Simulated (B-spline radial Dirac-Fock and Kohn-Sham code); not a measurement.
# Electron momentum distribution of Pu³⁴⁺: Compton profiles

System: Pu³⁴⁺, [Kr] 4d10 4f14.

The run's input, task.json:

```json
{"items": [{
  "Z": 94,
  "q": 34,
  "cfg": [[1, 0, 2], [2, 0, 2], [2, 1, 6], [3, 0, 2], [3, 1, 6], [3, 2, 10], [4, 0, 2], [4, 1, 6], [4, 2, 10], [4, 3, 14]],
  "A": 244,
  "rrms": 5.8948,
  "do": ["scatter"],
  "s": [0.0, 0.06, 0.08, 0.1, 0.12, 0.15, 0.19, 0.24, 0.31, 0.39, 0.49, 0.61, 0.77, 0.97, 1.22, 1.54, 1.94, 2.45, 3.08, 3.89, 4.9, 6.17, 7.78],
  "pz": [0, 0.1, 0.2, 0.3, 0.4, 0.5, 0.6, 0.8, 1.0, 1.2, 1.4, 1.6, 1.8, 2.0, 2.5, 3.0, 4.0, 5.0, 7.0, 10.0, 15.0, 20.0, 30.0, 40.0, 60.0, 100.0],
  "hv_scatter": [1000, 8047.8, 17479.3, 20000, 30000, 50000, 500000, 1000000]
}]}
```

Run with: `python xray_run.py task.json out`

Model: the impulse approximation on Dirac-Fock densities. Program: a B-spline atomic structure program. pz is in atomic units of momentum; subshell profiles are per electron, for a selection of subshells; open shells are spread over both j values by their weights.

```csv
pz,J total,J 2p3/2,J 3p3/2,J 4d3/2,J 4f7/2
0,2.542,0.0148,0.0368,0.0552,0.0436
0.6,2.536,0.0148,0.0368,0.0552,0.0436
0.8,2.531,0.0148,0.0368,0.0552,0.0436
1,2.525,0.0148,0.0368,0.0552,0.0436
1.2,2.518,0.0148,0.0368,0.0552,0.0436
1.4,2.509,0.0148,0.0368,0.0552,0.0436
1.6,2.499,0.0148,0.0368,0.0552,0.0436
1.8,2.488,0.0148,0.0368,0.0551,0.0436
2,2.474,0.0148,0.0367,0.0551,0.0436
2.5,2.435,0.0148,0.0367,0.0550,0.0436
3,2.385,0.0148,0.0365,0.0546,0.0436
4,2.253,0.0148,0.0361,0.0530,0.0433
5,2.080,0.0148,0.0352,0.0492,0.0425
7,1.658,0.0148,0.0319,0.0357,0.0376
10,1.075,0.0145,0.0237,0.0142,0.0246
15,0.5473,0.0136,0.00979,0.00270,0.00803
20,0.3142,0.0119,0.00319,0.00232,0.00225
30,0.1274,0.00763,0.00160,0.00112,0.000187
40,0.06168,0.00416,0.00129,0.000330,2.06e-05
60,0.02045,0.00105,0.000382,3.02e-05,< 1e-6
100,0.004926,8.59e-05,2.95e-05,< 1e-6,< 1e-6
```

J(0) = 2.542. The 4f7/2 subshell gives the largest part, 14 %.

Mean momentum ⟨p⟩ by subshell (a.u.): 1s1/2 116, 2s1/2 41.2, 2p1/2 53.4, 2p3/2 42.4, 3s1/2 20.4, 3p1/2 24.3, 3p3/2 21.0, 3d3/2 25.2, 3d5/2 24.2, 4s1/2 11.0, 4p1/2 12.4, 4p3/2 11.2, 4d3/2 12.6, 4d5/2 12.2, 4f5/2 13.5, 4f7/2 13.3.

Values without a named source are computed, but for edge energies of neutral atoms, which are taken from tables.
